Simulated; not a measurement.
Values are calculated unless marked as measured or tabulated.
Ra4+, configuration [Hg] 6p4. Code: a radial shooting solver on a logarithmic mesh with Libxc functionals. Model: scalar-relativistic Kohn-Sham, r2SCAN, spin-polarised, spherical densities, finite nucleus; open shells are filled with parallel spins first (spin-orbit coupling, left out, can overturn this in heavy ions); meta-GGA in the generalised Kohn-Sham scheme; Fermi nuclear charge, rms radius 5.7211 fm.

Normalised radial functions P(r) = r R(r), r in bohr:

r          5p down  5d down
0.0007673   0.0028   0.0000
0.0008861   0.0035   0.0000
0.001032    0.0044   0.0000
0.001191    0.0056   0.0000
0.001376    0.0071   0.0000
0.001602    0.0090   0.0001
0.00185     0.0114   0.0001
0.002154    0.0145   0.0001
0.002487    0.0183   0.0002
0.002872    0.0230   0.0003
0.003344    0.0292   0.0005
0.003862    0.0365   0.0007
0.004496    0.0462   0.0010
0.005192    0.0575   0.0015
0.005996    0.0713   0.0022
0.006981    0.0889   0.0033
0.008062    0.1090   0.0048
0.009385    0.1342   0.0071
0.01084     0.1618   0.0102
0.01252     0.1930   0.0146
0.01457     0.2293   0.0212
0.01683     0.2656   0.0300
0.01959     0.3037   0.0428
0.02263     0.3362   0.0593
0.02613     0.3609   0.0812
0.03042     0.3722   0.1113
0.03513     0.3622   0.1473
0.0409      0.3222   0.1937
0.04723     0.2505   0.2448
0.05455     0.1436   0.3004
0.06351    -0.0039   0.3588
0.07334    -0.1645   0.4059
0.0847     -0.3241   0.4342
0.09861    -0.4584   0.4300
0.1139     -0.5170   0.3805
0.1326     -0.4721   0.2700
0.1531     -0.3132   0.1096
0.1768     -0.0544  -0.0923
0.2058      0.2753  -0.3202
0.2377      0.5610  -0.5071
0.2768      0.7358  -0.6212
0.3196      0.7082  -0.6086
0.3691      0.4696  -0.4595
0.4297      0.0325  -0.1672
0.4963     -0.4605   0.1931
0.5777     -0.9340   0.5898
0.6672     -1.2302   0.9065
0.7706     -1.3239   1.1079
0.8971     -1.2136   1.1662
1.036      -0.9757   1.0848
1.206      -0.6758   0.8968
1.393      -0.4187   0.6754
1.609      -0.2271   0.4599
1.873      -0.1021   0.2732
2.163      -0.0410   0.1487
2.518      -0.0130   0.0684
2.908      -0.0036   0.0281
3.358      -0.0008   0.0097
3.909      -0.0001   0.0025
4.515      0.0000   0.0006
5.256      0.0000   0.0001
6.07       0.0000   0.0000

5p down: eigenvalue -200.10 eV, 3 radial nodes at r = 0.0633, 0.181, 0.434 bohr, <r> = 0.825 bohr, 90 % of the charge inside 1.18 bohr. 5d down: eigenvalue -107.43 eV, 2 radial nodes at r = 0.166, 0.461 bohr, <r> = 0.988 bohr, 90 % of the charge inside 1.44 bohr.

The calculation behind this took 0.33 s of wall time on one thread (processor not recorded).
